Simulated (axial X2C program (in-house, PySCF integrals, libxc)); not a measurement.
## Spin–orbit effects down a group: molecules with Na, MP2

All values come from calculations with an in-house relativistic program for diatomic molecules, spin-free (one-electron X2C) or two-component (2c: spin–orbit coupling with atomic mean-field Coulomb and Gaunt terms, which also bring small scalar terms), in Dyall basis sets with cores contracted in-house; open shells are unrestricted.

Basis sets: Cs dyall-cv3z, Fr dyall-cv3z, K dyall-cv3z, Li dyall-cv3z, Na dyall-cv3z, Rb dyall-cv3z. Frozen shells (counts by l): LiNa Na 1s, Li 1s, 10 electrons correlated; NaK K 2s1p, Na 2s1p, 10 electrons correlated; NaRb Rb 3s2p1d, Na 2s1p, 10 electrons correlated; NaCs Cs 4s3p2d, Na 2s1p, 10 electrons correlated; NaFr Fr 5s4p3d1f, Na 1s, 18 electrons correlated. Where the outer core of a metal is frozen, bonds come out longer and ionisation energies lower. Frozen cores can differ along the series, which adds to the trend.

| molecule | spin-free state | Re (Å) | ωe (cm⁻¹) | De (eV) | 2c state | Re 2c (Å) | ωe 2c (cm⁻¹) | De 2c (eV) |
| --- | --- | --- | --- | --- | --- | --- | --- | --- |
| LiNa | M_S = 0, Λ = 0 | 2.918 | 256.6 | 0.61 | Ω = 0 | 2.918 | 256.6 | 0.61 |
| NaK | M_S = 0, Λ = 0 | 3.527 | 125.8 | 0.42 | Ω = 0 | 3.527 | 125.8 | 0.42 |
| NaRb | ? | ? | ? | ? | ? | ? | ? | ? |
| NaCs | M_S = 0, Λ = 0 | 3.894 | 99.8 | 0.38 | Ω = 0 | 3.894 | 99.9 | 0.38 |
| NaFr | M_S = 0, Λ = 0 | 3.824 | 101.0 | 0.39 | Ω = 0 | 3.817 | 101.6 | 0.39 |

Q: Estimate the 2c Re and ωe of NaRb as the mean of its neighbours in the table.

A: Re ≈ 3.711 Å, ωe ≈ 112.8 cm⁻¹. The MP2 runs give the row below, so the estimate misses by 0.040 Å and 3.9 cm⁻¹.

```tsv
molecule	spin-free state	Re (Å)	ωe (cm⁻¹)	De (eV)	2c state	Re 2c (Å)	ωe 2c (cm⁻¹)	De 2c (eV)
NaRb	M_S = 0, Λ = 0	3.671	108.9	0.39	Ω = 0	3.671	108.9	0.39
```

Each entry is the lowest single determinant of a limited PBE0 search at one distance. De goes to single-determinant-based atoms at the same level (for ions the charge split of lowest energy) and is withheld (n/a) where an atom does not fit its ground term or J level. Main or longest-lived isotopes.

Time and hardware: 10 timed runs behind this (inputs of 2 atoms) took 0.93 to 14 s of wall time each (median 2.9 s), on 1 to 2 threads of various AMD EPYC, Arm Neoverse and Intel Xeon processors. The hosts were shared, so the times are rough.
